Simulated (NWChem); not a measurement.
```csv
,SMILES,formula,geometry optimised at
A,[NH2][Ga]([F])[F],GaNH2F2,PBE0/def2-SVP
B,[NH2][Al]([F])[F],AlNH2F2,PBE0/def2-SVP
C,B(F)(F)N,BNH2F2,PBE0/def2-SVP
D,[NH2][La]([F])[F],LaNH2F2,PBE0/def2-SVP
```

Q: Rank by static isotropic polarisability, lowest first, as NWChem gives it at B3LYP/def2-SVPD; def2 core potentials past Kr. Flexible species stand in one conformer each, which need not be the lowest.

A: C (24.2 bohr³), B (31.0 bohr³), A (34.0 bohr³), D (51.2 bohr³)
